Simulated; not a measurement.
Q: Successive ionisation energies (eV) of one element, from differences of total energies of ions in their ground configurations, starting at charge 44: 2174.2, 2250.9, 2328.4, 2406.9, 2486.2, 2903.3, 2977.2, 3051.5, 3126.1, 3201.0, 3295.8, 3373.0, 3450.6, 3528.4, 3606.4, 4055.9, 4132.2, 4207.8, 4305.2, 4383.2, 4460.2, 4983.8. Method: scalar-relativistic Kohn-Sham, BLYP, spin-polarised, spherical densities, finite nucleus; open shells are filled with parallel spins first (spin-orbit coupling, left out, can overturn this in heavy ions); Fermi nuclear charge, rms radius 5.9048 fm; computed with a radial shooting solver on a logarithmic mesh with Libxc functionals. Which element is it?

A: Americium (Z = 95). The first species listed is Am44+ in [Kr] 4d10 4f5, the last Am65+ in [Ar] 3d10 4s2.

Run times: 23 timed runs behind this took 0.22 to 0.29 s of wall time each (median 0.26 s), on one thread (processor not recorded).
